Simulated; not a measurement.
Consider the redistribution: `C[O][SnH]([F])[O]C` + `NB(N)O[SiH3]` → `C[O][SnH]([F])[O][SiH3]` + `COB(N)N`.

Gas-phase electronic energies from the program, PBE0-D4/def2-TZVP geometries. CCSD(T)/CBS is the MP2 limit (def2-TZVPP, def2-QZVPP) plus CCSD(T) − MP2 in def2-TZVPP, frozen cores. Functionals use def2-TZVPP. def2 core potentials past Kr. For Sn outer-core shells are correlated without core-valence functions, which leaves a few kJ/mol of doubt a bond. One conformer a species, not always the lowest.

`C[O][SnH]([F])[O]C`:

```xyz
13

C     1.713   -0.219   -1.673
O     1.134    1.036   -1.367
Sn   -0.432    1.152   -0.242
F    -1.885    0.269   -1.134
O    -0.079    0.011    1.289
C    -1.112   -0.691    1.949
H     1.912   -0.813   -0.774
H     2.664   -0.029   -2.177
H     1.078   -0.804   -2.346
H    -0.851    2.764    0.047
H    -1.763   -1.230    1.253
H    -1.734   -0.025    2.559
H    -0.644   -1.420    2.615
```

`NB(N)O[SiH3]`:

Cartesian coordinates in Å:
```
N 1.070 0.112 -1.142
B -0.272 -0.084 -0.726
N -1.341 -0.187 -1.645
O -0.588 -0.179 0.620
Si 0.187 0.074 2.031
H 1.840 0.115 -0.498
H 1.347 0.163 -2.104
H -2.285 -0.307 -1.329
H -1.236 -0.151 -2.641
H 1.663 -0.083 1.878
H -0.298 -0.918 3.021
H -0.085 1.445 2.536
```

`C[O][SnH]([F])[O][SiH3]`:

Cartesian coordinates in Å:
```
C -1.201 0.060 -1.826
O -1.953 0.203 -0.636
Sn -1.183 -0.240 1.080
F -0.670 -2.082 0.983
O 0.510 0.676 1.263
Si 2.080 0.371 0.900
H -0.900 -0.979 -2.000
H -0.304 0.689 -1.824
H -1.837 0.377 -2.656
H -2.242 0.053 2.354
H 2.206 -0.208 -0.466
H 2.817 1.659 0.952
H 2.678 -0.578 1.875
```

`COB(N)N`:

Z-matrix (Å, degrees):
```
C
O 1 1.399
H 1 1.097 2 111.9
H 1 1.091 2 108.2 3 118.9
H 1 1.097 2 111.9 3 -122.2
B 2 1.381 1 120.8 3 61.2
N 6 1.416 2 116.1 1 179.9
N 6 1.420 2 121.8 1 -0.1
H 7 1.003 6 121.0 2 -0.1
H 7 1.002 6 124.4 2 180.0
H 8 1.002 6 123.4 2 0.2
H 8 1.003 6 123.0 2 179.9
```

| species | PBE0 energy (Eh) |
| --- | --- |
| `C[O][SnH]([F])[O]C` | -544.83817 |
| `NB(N)O[SiH3]` | -503.18848 |
| `C[O][SnH]([F])[O][SiH3]` | -796.19522 |
| `COB(N)N` | -251.83683 |

Question: Work out ΔE.

Answer: ΔE = (-796.19522) + (-251.83683) − (-544.83817) − (-503.18848) = -0.00540 Eh = -14.2 kJ/mol. CCSD(T)/CBS gives -16.7 kJ/mol.

Largest T1 diagnostic among the species: 0.014.

Wall times of runs on species here (12 to 13 atoms): PBE0-D4/def2-TZVPP single point (4 runs), 1.9 to 4.8 s each on 2 to 4 threads, plus one NVIDIA H100 GPU for 2 of the runs; MP2/def2-QZVPP single point (4 runs), 6 to 23 s each on 2 to 4 threads, plus one NVIDIA H100 GPU for 2 of the runs; PBE0-D4/def2-TZVP relaxation (4 runs), 20 s to 2.7 min each on 2 to 4 threads, plus one NVIDIA H100 GPU for 2 of the runs; CCSD(T)/def2-TZVPP single point (4 runs), 11 s to 3.1 min each on 2 to 4 threads, plus one NVIDIA H100 GPU for 2 of the runs; PBE0-D4/def2-TZVP vibrational analysis (2 runs), 1.8 to 2.5 min each on 4 threads. They ran on various AMD EPYC and Arm Neoverse processors. The hosts and some GPUs were shared, and the program was a development build.
